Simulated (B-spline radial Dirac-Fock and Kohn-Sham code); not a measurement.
Binding energies of U⁴⁶⁺

System: U⁴⁶⁺ in the configuration [Kr] 4d10; nuclear rms radius 5.8571 fm (A = 238).

Input file task.json (cfg lists n, l and occupation; rrms is the nuclear radius in fm):

```json
{"items": [{
  "Z": 92,
  "q": 46,
  "cfg": [[1, 0, 2], [2, 0, 2], [2, 1, 6], [3, 0, 2], [3, 1, 6], [3, 2, 10], [4, 0, 2], [4, 1, 6], [4, 2, 10]],
  "A": 238,
  "rrms": 5.8571,
  "do": ["binding"]
}]}
```

Run with: `python xray_run.py task.json out`

Method: Dirac-Fock (average of configuration) total-energy differences with a finite nucleus, the Breit interaction including its frequency dependence, and self-energy and vacuum-polarisation corrections. Computed with a radial atomic solver. No correlation. Energies are counted from the vacuum level.

All terms are in eV, carry their sign (relaxation lowers the binding energy) and add up to the binding energy; ⟨r⟩ is the mean radius of the orbital in the initial state.

```
subshell  −ε (Koopmans)  relaxation    Breit  self-energy  vacuum polarisation  binding energy  ⟨r⟩ (bohr)
       K       118551.4      -74.44  -480.97      -341.31                85.16        117739.9       0.014
      L1        24050.0      -33.04   -60.90       -55.76                13.40         23913.7       0.057
      L2        23239.2      -38.75   -99.98        -4.88                 1.57         23097.2       0.046
      L3        19409.0      -32.82   -54.17        -5.13                -0.39         19316.5       0.056
      M1         7705.0      -10.29   -12.88       -13.32                 3.18          7671.7       0.146
      M2         7341.1      -11.49   -21.05        -1.52                 0.41          7307.5       0.137
      M3         6434.6       -9.44   -10.99        -1.41                -0.12          6412.6       0.155
      M4         5867.2      -11.97    -9.38         0.82                -0.14          5846.5       0.134
      M5         5684.7      -11.21    -6.39         0.35                -0.13          5667.3       0.139
      N1         3347.1       -1.85    -3.90        -4.10                 0.99          3338.2       0.302
      N2         3181.0       -1.99    -6.23        -0.46                 0.13               ?       0.298
      N3         2900.4       -1.60    -3.15        -0.44                -0.04          2895.2       0.325
      N4         2637.2       -1.82    -2.57         0.23                -0.04          2633.0       0.314
      N5         2581.6       -1.65    -1.67         0.09                -0.04          2578.3       0.322
```

Task: Which binding energy belongs in the row of N2?

Result: 3172.4 eV, the sum of the terms in that row (to rounding).

For the deepest level, K (1s), the Breit terms make up -0.409 % of the binding energy, QED -0.218 % and orbital relaxation -0.063 %.

Spin-orbit splittings: 2p 3780.6 eV, 3p 894.9 eV, 3d 179.2 eV, 4p 277.2 eV, 4d 54.66 eV.

Going to the tabulated ground configuration of the next ion removes an electron from N5 (4d5/2), computed at 2578.3 eV. NIST lists 2578 ± 4 eV as the ionisation energy of this species (theoretical), -0.35 eV from the computed value, within the stated uncertainty.
